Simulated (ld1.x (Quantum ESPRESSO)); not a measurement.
# Pseudopotential generation for Cm (Z = 96): PAW, LDA (PZ), scalar-relativistic.

* Element: Cm (Z = 96)
* Generator: ld1.x (Quantum ESPRESSO) 7.5
* Type: PAW
* Functional: LDA (PZ)
* Relativity: scalar-relativistic
* Frozen core: [Xe] 4f14 5d10
* Valence charge: 18
* Reference configuration: 5f7 6s2 6p6 6d1 7s2 7p0
* Partial waves: 6s (bound): rcut 2.45, rcutus 2.70 bohr; 7s (bound): rcut 2.45, rcutus 2.70 bohr; 6p (bound): rcut 0.65, rcutus 0.85 bohr; 7p (bound, empty): rcut 0.65, rcutus 0.85 bohr; 6d (bound): rcut 2.85, rcutus 3.50 bohr; 6d channel at 5.1 Ry: rcut 2.85, rcutus 3.50 bohr; 5f (bound): rcut 0.80, rcutus 1.00 bohr; 5f channel at 0.4 Ry: rcut 0.80, rcutus 1.00 bohr
* Local potential: all-electron potential smoothed inside 0.85 bohr (lloc = -1)
* Core correction: Bessel-smoothed model core, default radius (core density twice the valence density)
* Augmentation charge: PSQ, inside the norm-conserving radii

All-electron outer shells of the reference configuration (LDA (PZ), scalar-relativistic, ld1.x):

```tsv
shell	level (eV)	outermost node (bohr)	outermost maximum (bohr)
5p	-247.42	0.38	0.65
5d	-121.03	0.40	0.73
6s	-56.28	0.71	1.23
6p	-26.10	0.82	1.49
5f	-6.92	0.40	0.91
7s	-4.71	1.60	3.23
6d	-2.18	0.98	2.25
7p	-1.18	2.06	4.76
```

(1) Is a potential produced?

Answers

(1) No. ld1.x (Quantum ESPRESSO) 7.5 stopped with "new_paw_hamiltonian: negative rho": the pseudo-density turned negative during the self-consistent test, most likely because a state had been found with a wrong node count and its wave set to zero before. Before that it printed "Warning: n=2, l=1 expected 0 nodes, found 1".

Cost: the calculation behind this lasted 0.75 s of wall time on one thread (processor not recorded).
